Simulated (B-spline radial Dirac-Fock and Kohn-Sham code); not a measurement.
**At⁵⁺: non-radiative channels of the 4d5/2 vacancy**

System: At⁵⁺, configuration 1s2 2s2 2p6 3s2 3p6 3d10 4s2 4p6 4d10 4f14 5s2 5p6 5d10 6s2, inside a Watson sphere of charge -5 and radius 3 Å (a model of the Madelung potential; inside it an electron's potential energy is raised by 24.0 eV).

Model: one-electron (LDA, Dirac) transition rates at Dirac-Fock energies. Program: a radial atomic solver. Kinetic energies are configuration averages from the vacuum level; the two-hole energies are estimated from single-hole states.

```tsv
transition	kinetic energy (eV)	width (meV)	share (%)
N5-N6N6	14.14	20.4	0.3
N5-N6N7	19.55	364	5.8
N5-N7N7	26.72	460	7.3
N5-N6O1	31.97	78.7	1.3
N5-N7O1	38.26	688	10.9
N5-N6O2	85.18	49.7	0.8
N5-N7O2	91.25	716	11.4
N5-N6O3	116.2	101	1.6
N5-N7O3	122.6	711	11.3
N5-O1O3	127.9	24.5	0.4
N5-O2O3	178.8	23.4	0.4
N5-N6O4	196.0	40.9	0.6
N5-N6O5	200.2	626	9.9
N5-N7O4	202.1	621	9.9
N5-O1O4	205.0	20.6	0.3
N5-N7O5	206.6	1160	18.4
N5-O1O5	209.2	86.5	1.4
N5-N7P1	241.3	129	2.0
N5-O2O5	261.2	62.2	1.0
N5-O3O5	292.6	84.5	1.3
N5-O4O5	369.6	76.0	1.2
N5-O5O5	373.9	85.0	1.3
```

Coster-Kronig rates are the weakest part of this model and often come out 1.5 to 2.5 times too large. The listed channels hold 99 % of the non-radiative rate. Summed by principal shells, of 6.30 eV in all: NNO 76.0 %, NNN 13.4 %, NOO 8.1 %, NNP 2.2 %, NOP 0.2 %.

Values without a named source are computed, but for edge energies of neutral atoms, which are taken from tables.
